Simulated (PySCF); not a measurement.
Relativistic effects on the NMR shieldings of RuCp(CO)2F, C$_{7}$H$_{5}$FO$_{2}$Ru

Geometry (Å), atoms numbered from 1 in this order:
```xyz
16

Ru   -0.088   -0.097   -0.758
C    -1.221    0.108    1.182
C    -0.158    1.076    1.107
C     1.075    0.372    1.054
C     0.787   -1.038    1.099
C    -0.622   -1.178    1.176
H    -2.287    0.321    1.246
H    -0.275    2.158    1.125
H     2.067    0.823    1.027
H     1.514   -1.848    1.088
H    -1.163   -2.122    1.137
C     1.371   -0.142   -1.917
O     2.306   -0.143   -2.578
C    -0.925    1.198   -1.802
O    -1.433    2.044   -2.383
F    -0.981   -1.568   -1.737
```

Method: GIAO shieldings at PBE0/pcSseg-1 (x2c-TZVPall-2c with s functions decontracted on Ru), no solvent, Gaussian nuclear model, structure from PBE0-D3(BJ)/def2-SVP; PySCF integrals, density fitting.

Equivalent atoms are averaged.

Isotropic shieldings, scalar-relativistic X2C:
```csv
atoms,σ (ppm)
Ru1,-1148
F16,888.8
O13/O15,-90.5
C2/C3/C4/C5/C6,91.4
C12/C14,-42.2
H7/H8/H9/H10/H11,26.21
```

Question: What does spin–orbit coupling add to each value?

Answer: 
| atoms | place against the nearest atom past Zn | spin change | σ, full (ppm) |
| --- | --- | --- | --- |
| Ru1 | itself | +558 | -590 |
| F16 | bonded | -4.0 | 884.8 |
| O13/O15 | 2 bonds away | +1.9 | -88.7 |
| C2/C3/C4/C5/C6 | bonded | +1.2 | 92.6 |
| C12/C14 | bonded | +14.8 | -27.4 |
| H7/H8/H9/H10/H11 | 2 bonds away | -0.21 | 26.00 |

Spin change: spin–orbit X2C less spin-free X2C; at a heavy nucleus it also holds the spin-dependent field terms, which shield all compounds of the element alike (a few ppm at F already). Among H and C the largest spin change is at C12/C14 (bonded): shielded by 14.8 ppm, so its chemical shift falls against a spin-free estimate.

Question: How much does spin–orbit coupling lower the total energy, and what happens to the HOMO–LUMO gap?

Answer: With screened-nuclear spin–orbit coupling the energy falls by 9.7 eV, nearly all of it in the cores of the heavy atoms; the gap goes from 5.33 to 5.32 eV.

Run times: of two timed runs behind this (inputs of 16 atoms), the shorter needed 3 min of wall time and the longer 10 min, on one thread of Arm Neoverse V1. The hosts were shared, so the times are rough.
